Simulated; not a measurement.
Values are calculated unless marked as measured or tabulated.
The argon ion Ar2+, configuration [Ne] 3s2 3p4. Level of theory: scalar-relativistic Kohn-Sham, SCAN, spin-unpolarised, spherical densities, finite nucleus; meta-GGA in the generalised Kohn-Sham scheme; Fermi nuclear charge, rms radius 3.4274 fm (a radial shooting solver on a logarithmic mesh with Libxc functionals).

Normalised radial functions P(r) = r R(r), r in bohr:

```
   r/bohr * 1s, o 2s, + 3p (the largest magnitude, 3.05, reaches the edge; | marks zero, & curves that meet)
 0.003161                             +o  *
 0.004566                             + o   *
 0.006651                             + o     *
 0.009687                             +  o       *
  0.01411                             +   o          *
  0.02038                             +    o             *
  0.02969                             +     o                *
  0.04324                             |+     o                  *
  0.06298                             |+    o                    *
  0.09099                             | +o                    *
   0.1325                           o |  +             *
    0.193                    o        |   +    *
   0.2811               o             |  *+
   0.4062               o             |*+
   0.5915                    o      + *
   0.8616                       +  o  *
    1.255                     +      o*
    1.828                       +     &
    2.641                          +  &
    3.846                            +&
    5.601                             &
```

1s: eigenvalue -3167.0 eV, 0 radial nodes, <r> = 0.0857 bohr, 90 % of the charge inside 0.153 bohr. 2s: eigenvalue -332.92 eV, 1 radial node at r = 0.117 bohr, <r> = 0.412 bohr, 90 % of the charge inside 0.643 bohr. 3p: eigenvalue -35.804 eV, 1 radial node at r = 0.485 bohr, <r> = 1.47 bohr, 90 % of the charge inside 2.24 bohr.

Time and hardware: the run behind this took 0.12 s (wall time) on one thread (processor not recorded).
